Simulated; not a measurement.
Consider the silylene loss: `[AlH2][O]/C=N\[SiH3]` → `N=C[O][AlH2]` + `[SiH2]`.

Calculated with an electronic-structure code (gas phase, PBE0-D4/def2-TZVP geometries, no zero-point term in ΔE). CCSD(T)/CBS is the MP2 limit (def2-TZVPP, def2-QZVPP) plus CCSD(T) − MP2 in def2-TZVPP, frozen cores. This one scheme is used for every species. DFT in def2-TZVPP. Each species was taken in one conformer, which may not be the lowest.

```
             level  ΔE (kJ/mol)
            PBE-D4        279.8
         r2SCAN-D4        301.5
           ωB97M-V        276.6
               PBE        271.7
              PBE0        282.2
SCS-MP2/def2-TZVPP        286.2
      HF/CBS(def2)        270.8
    CCSD/CBS(def2)        275.9
```

(1) What does CCSD(T)/CBS give? (An estimate is asked.)

Largest T1 diagnostic among the species: 0.015.

Results:

(1) Computed: +280.1 kJ/mol. The listed levels differ from it by -0.3, 21.4, -3.5, -8.4, 2.1, 6.1, -9.3, -4.2 kJ/mol.

In def2-TZVPP, CCSD(T) changes the Hartree–Fock value by +3.9 kJ/mol (the triples alone add +4.1 kJ/mol) and MP2 changes it by +28.2 kJ/mol. From PBE to PBE0 (25 % exact exchange), in def2-TZVPP and without D4, ΔE moves by +10.5 kJ/mol. The D4 term adds +12.9 kJ/mol with B3LYP and +7.1 kJ/mol with PBE0; it sums over pairs of atoms, weighted by their polarisabilities, and B3LYP, whose exchange is more repulsive, gets the larger term.

B3LYP here is the variant with VWN-RPA as its local correlation; programs differ in this.

CCSD(T)/CBS has its own doubt, a few kJ/mol and more with outer-core shells, so smaller differences from it don't rank the levels.

Wall times of runs on species here (3 to 11 atoms): CCSD(T)/def2-QZVPP single point, 2.1 s on 2 threads; B97M-V/def2-TZVPP single point (2 runs), 0.65 to 9 s each on 2 threads; MP2/def2-QZVPP single point (2 runs), 16 to 37 s each on 2 to 4 threads; PBE0-D4/def2-TZVP relaxation (3 runs), 1.3 s to 1.9 min each on 2 to 4 threads. They ran on Arm Neoverse N1 or Arm Neoverse V1 (where recorded). Some hosts were shared, so the times are rough. The program was a development build.
